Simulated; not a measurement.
Geometry optimisation, RKS PBE-D4/def2-SVP.

Input file:

```yaml
crystal:
  periodic: [false, false, false]
  atoms:
    - { symbol: C, position_ang: [-0.68187, 0.40105, -0.14537] }
    - { symbol: As, position_ang: [0.63035, -1.13601, -0.05429] }
    - { symbol: O, position_ang: [1.13679, -1.10902, 1.5196] }
    - { symbol: H, position_ang: [-0.30101, 1.25438, 0.41565] }
    - { symbol: H, position_ang: [-1.6311, 0.09926, 0.3083] }
    - { symbol: H, position_ang: [-0.87914, 0.71374, -1.17151] }
    - { symbol: H, position_ang: [1.72598, -0.2234, -0.87237] }
total_charge: -1
basis:
  gaussian: { orbitals: def2-SVP }
hamiltonian:
  xc: pbe
  dispersion: d4
relax:
  f_tol: 0.015
  max_steps: 40
output:
  orbitals: {}
```

Launched with:

```bash
$ dft run input.yaml --threads 1 --pin off --max-ram 2048MiB --backend cpu --events-out ev --progress --plain --runs-dir out
```

Task: Where does it end, and by what steps?

Result: The run converged. Limits of this set-up: an anion without diffuse functions, the dipole of an ion depends on the origin. After 4 steps the energy has fallen by 0.082 eV; O3 moved furthest, 0.07 Å.

```tsv
step	energy less start (eV)	largest force component (eV/Å)	accepted
0	0.0000	1.740	yes
1	-0.0618	0.810	yes
2	-0.0799	0.137	yes
3	-0.0815	0.029	yes
4	-0.0816	0.012	yes
```

```xyz
7
Properties=species:S:1:pos:R:3
C -0.691 0.410 -0.158
As 0.656 -1.158 -0.045
O 1.163 -1.138 1.575
H -0.293 1.264 0.431
H -1.655 0.098 0.303
H -0.885 0.737 -1.205
H 1.705 -0.213 -0.901
```

The run took 31 s on 1 CPU thread of a shared host.
